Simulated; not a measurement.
`O[SiH2]I` + `CCCCSC` → `CS[SiH2]I` + `CCCCO`  (formal exchange of groups at the Si–O bond)

Isolated molecules relaxed with PBE0-D4/def2-TZVP; ΔE leaves out vibrations. CCSD(T)/CBS adds triple-zeta CCSD(T) − MP2 to the extrapolated MP2 energy (def2 sets, frozen cores). DFT in def2-TZVPP. def2 core potentials past Kr. For I outer-core shells are correlated without core-valence functions, which leaves a few kJ/mol of doubt a bond. One conformer a species, not always the lowest.

`O[SiH2]I`:

```xyz
6

O    -0.052   -0.663    1.177
Si    0.051    0.397   -0.064
I     0.794   -0.703   -2.119
H    -0.597   -1.444    1.066
H    -1.256    1.014   -0.389
H     1.060    1.399    0.328
```

`CCCCSC`:

Cartesian coordinates in Å:
```
C -1.331 2.169 0.552
C -1.171 0.848 -0.179
C 0.276 0.538 -0.520
C 0.474 -0.792 -1.230
S 0.043 -2.262 -0.274
C 1.363 -2.254 0.946
H -0.779 2.166 1.496
H -0.953 3.003 -0.046
H -2.379 2.375 0.782
H -1.576 0.032 0.427
H -1.761 0.862 -1.103
H 0.676 1.329 -1.166
H 0.883 0.564 0.392
H -0.163 -0.846 -2.118
H 1.508 -0.901 -1.573
H 1.247 -3.161 1.541
H 1.301 -1.394 1.613
H 2.342 -2.276 0.462
```

`CS[SiH2]I`:

Cartesian coordinates in Å:
```
C -1.091 -0.428 -1.001
S 0.033 -1.373 0.065
Si 1.185 0.203 0.864
I -0.153 1.767 2.196
H -1.734 -1.155 -1.496
H -0.539 0.132 -1.754
H -1.706 0.247 -0.406
H 2.204 -0.416 1.740
H 1.800 1.024 -0.207
```

`CCCCO`:

Cartesian coordinates in Å:
```
C -0.460 0.792 -1.945
C -0.733 0.442 -0.492
C 0.420 -0.299 0.165
C 0.152 -0.637 1.617
O 1.194 -1.376 2.220
H 0.421 1.434 -2.036
H -1.303 1.320 -2.395
H -0.275 -0.107 -2.538
H -0.946 1.357 0.073
H -1.639 -0.172 -0.426
H 1.330 0.314 0.100
H 0.631 -1.226 -0.379
H -0.739 -1.266 1.696
H -0.054 0.284 2.182
H 2.001 -0.859 2.161
```

CCSD(T)/CBS gives +18.3 kcal/mol.

(1) Another level gave +18.2 kcal/mol. Which?
A. PBE0-D4/def2-TZVPP
B. HF/def2-TZVPP
C. LC-ωPBE/def2-TZVPP
D. revPBE/def2-TZVPP

Largest T1 diagnostic among the species: 0.009.

Answers

(1) B. HF/def2-TZVPP 18.2, PBE0-D4 16.1, LC-ωPBE 17.2, revPBE 14.6 kcal/mol.

From BLYP to BHLYP (50 % exact exchange), in def2-TZVPP and without D4, ΔE moves by +1.5 kcal/mol. Leaving LDA and LC-ωPBE aside and taking each functional with its dispersion term where it has one, the values, not all of them listed here, spread over 3.0 kcal/mol, from PBE-D4 to CAM-B3LYP-D4. LDA lies +1.4 kcal/mol from PBE without D4.

CCSD(T)/CBS has its own doubt, a few kJ/mol and more with outer-core shells, so smaller differences from it don't rank the levels.

Wall-clock times of runs on species here (6 to 18 atoms): LC-wPBE/def2-TZVPP single point (4 runs), 2.5 to 9.6 s each on 2 to 4 threads, plus one NVIDIA H100 GPU for one of the runs; PBE-D4/def2-TZVPP single point (4 runs), 2.5 to 12 s each on 2 to 4 threads, plus one NVIDIA H100 GPU for one of the runs; PBE0-D4/def2-TZVP relaxation (4 runs), 18 s to 1.9 min each on 2 to 4 threads, plus one NVIDIA H100 GPU for one of the runs; PBE0-D4/def2-TZVP vibrational analysis (3 runs), 1.7 to 3.7 min each on 2 to 4 threads. They ran on various AMD EPYC and Arm Neoverse processors (where recorded). Some hosts and some GPUs were shared, and the program was a development build.
